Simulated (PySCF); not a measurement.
Work out the structure from these simulated measurements.

Formula: C8H7N.

| Property | Result |
| --- | --- |
| UV, first state | lowest singlet excitation: 4.86 eV (255 nm, f = 0.006) [TDDFT PBE0/def2-SVPD] |
| Dipole | 2.20 D [PBE0/def2-SVPD] |
| 13C NMR | chemical shifts (computed TMS as zero) by class: 156.5 (2 C), 152.5 (1 C), 128.7 (2 C), 86.8 (1 C), 79.9 (1 C), 28.6 (1 C) ppm [GIAO PBE0/pcSseg-1] |
| Triplet | lowest triplet excitation (Tamm–Dancoff): 4.17 eV [TDA PBE0/def2-SVPD] |
| 1H NMR | chemical shifts (computed TMS as zero) by class: 8.97 (2 H), 7.32 (2 H), 3.51 (2 H), 1.67 (1 H) ppm [GIAO PBE0/pcSseg-1] |
| NMR, other nuclei | isotropic shieldings of nuclei other than C and H, by class: -89 (1 N) ppm [GIAO PBE0/pcSseg-1] |
| Polarisability | 93.6 au [PBE0/def2-SVPD] |
| Rotational structure | rotational constants A, B, C: 3.912, 1.067, 0.986 GHz [GFN2-xTB] |

Electronic properties: PySCF, gas phase, density fitting. Levels stand in brackets. NMR shifts are as computed; neighbouring signals can stand in another order in a measured spectrum. Geometry: GFN2-xTB, one conformer, isolated molecule. NMR classes are plain means over equivalent atoms (diastereotopic ones count apart unless rotation or inversion swaps them), as if these changed places fast.

Problem. Give a SMILES that accounts for the data.

Solution. Numbering: `[CH:1]#[C:2][CH2:3][c:4]1[cH:5][cH:6][n:7][cH:8][cH:9]1`. Its formula, C8H7N, gives 6 degrees of unsaturation: 1 ring and 5 π bonds in the structure found (Kekulé form). 8 carbons fall into 6 classes; from least to most shielded: aromatic CH next to a ring nitrogen [C6/C8] (156.5 ppm, 2 C), substituted aromatic carbon [C4] (152.5 ppm), aromatic CH carbon [C5/C9] (128.7 ppm, 2 C), alkyne carbon [C2] (86.8 ppm), terminal alkyne carbon [C1] (79.9 ppm), benzylic-type carbon [C3] (28.6 ppm). Hydrogen classes from least to most shielded: 2 H on 2 like atoms (aromatic CH next to a ring nitrogen), C6/C8 (8.97 ppm), 2 H on 2 aromatic CH carbons, C5/C9 (7.32 ppm), 2 H on a benzylic-type carbon, C3 (3.51 ppm), 1 H on a terminal alkyne carbon, C1 (1.67 ppm). The other shieldings belong to: -89 ppm, pyridine-type nitrogen [N7]. S1 is mainly HOMO→LUMO (weight 0.97); the largest Löwdin shares of the orbital it empties are 0.57 on the pyridine-type nitrogen and 0.10 on each of 2 atoms of one kind (aromatic CH next to a ring nitrogen), of the orbital it fills 0.23 on the substituted aromatic carbon, 0.20 on the pyridine-type nitrogen and 0.10 on each of 2 atoms of one kind (aromatic CH next to a ring nitrogen). By its constants the optimised geometry is an asymmetric top. Structure: `C#CCc1ccncc1`. Computed isomers that give other values at the same levels: `CC#Cc1cccnc1` (13C chemical shifts (computed TMS as zero) by class: 159.5 (1 C), 153.5 (1 C), 145.9 (1 C), 127.6 (1 C), 124.8 (1 C), 100.3 (1 C), 84.5 (1 C), 5.9 (1 C) ppm); `C#Cc1ccc(C)nc1` (13C chemical shifts (computed TMS as zero) by class: 163.7 (1 C), 159.8 (1 C), 147.2 (1 C), 126.9 (1 C), 119.8 (1 C), 90.3 (1 C), 86.7 (1 C), 27.7 (1 C) ppm); `C#Cc1ncccc1C` (13C chemical shifts (computed TMS as zero) by class: 152.8 (1 C), 147.1 (1 C), 143.9 (1 C), 141.7 (1 C), 127.9 (1 C), 91.9 (1 C), 87.1 (1 C), 23.2 (1 C) ppm). The assignments are read from this structure; whether some other isomer fits the data as well wasn't checked.

Shape of the structure used: `[CH:1]#[C:2][CH2:3][c:4]1[cH:5][cH:6][n:7][cH:8][cH:9]1`: C2–C3–C4–C5 91°.

Wall-clock times with 16 atoms in the input: PBE0/pcSseg-1 NMR shielding (4 runs), 22 to 49 s each; TDDFT PBE0/def2-SVPD, 33 s. They ran on one thread of Arm Neoverse V2 (where recorded). Each time covers all that its run computed. Some hosts were shared, so the times are rough.
